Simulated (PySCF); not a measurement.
# A series of derivatives of [SiH3][CH2][GeH3]

Parent skeleton `[SiH3:1][CH2:2][GeH3:3]`; one hydrogen on atom 1 is replaced by X. Hydrogens on one atom are averaged.

Computational details: PBE0-D3(BJ)/def2-SVP geometry, σ from GIAO-PBE0/pcSseg-1, in PySCF (relativity neglected, equivalent nuclei averaged, gas phase, one conformer).

Referencing at the same level of theory: 29Si (σ = 351.99 ppm), 13C (σ = 184.41 ppm), 1H (σ = 31.27 ppm) vs TMS; 73Ge (σ = 1330.28 ppm) against GeMe4.

Parent (X = H): Si1 -64.4, C2 -15.4, Ge3 -212.7, H(Si1) 4.02, H(C2) -0.14, H(Ge3) 3.95 ppm. Effects are Δδ = δ(X) − δ(H), positive for deshielding.

Question: Give Δδ (ppm) for X = NHCH3, CH2OCH3, BF2, CHF2, BMe2, SCH3, NHCOCH3, vinyl, COOCH3.

Answer: 
```csv
X,SMILES,Si1,C2,Ge3,H(Si1),H(C2),H(Ge3)
NHCH3,CN[SiH2][CH2][GeH3],+38.1,+4.7,-8.3,+0.78,+0.07,-0.06
CH2OCH3,COC[SiH2][CH2][GeH3],+27.0,+1.5,+0.7,+0.20,+0.00,-0.02
BF2,FB(F)[SiH2][CH2][GeH3],-12.6,-3.2,-2.1,-0.07,+0.05,+0.06
CHF2,FC(F)[SiH2][CH2][GeH3],+25.7,+0.3,-7.9,+0.23,+0.17,+0.07
BMe2,CB(C)[SiH2][CH2][GeH3],+1.9,+0.0,+0.0,-0.01,+0.14,-0.21
SCH3,CS[SiH2][CH2][GeH3],+51.4,+4.2,-8.0,+0.68,+0.31,+0.01
NHCOCH3,CC(=O)N[SiH2][CH2][GeH3],+30.4,+2.9,-6.3,+0.91,+0.06,-0.03
vinyl,C=C[SiH2][CH2][GeH3],+21.1,-0.6,-6.2,+0.34,+0.12,+0.04
COOCH3,COC(=O)[SiH2][CH2][GeH3],+15.9,+0.0,-0.9,+0.33,+0.11,+0.09
```

Question: Which position responds most, and to which substituents?

Answer: Si1: from -12.6 ppm with BF2 to +51.4 ppm with SCH3.

Timing: 10 timed runs behind this (PBE0/pcSseg-1 NMR shielding; inputs of 11 to 19 atoms) took 13 to 62 s of wall time each (median 36 s), on one thread of various Arm Neoverse processors. The hosts were shared, so the times are rough.
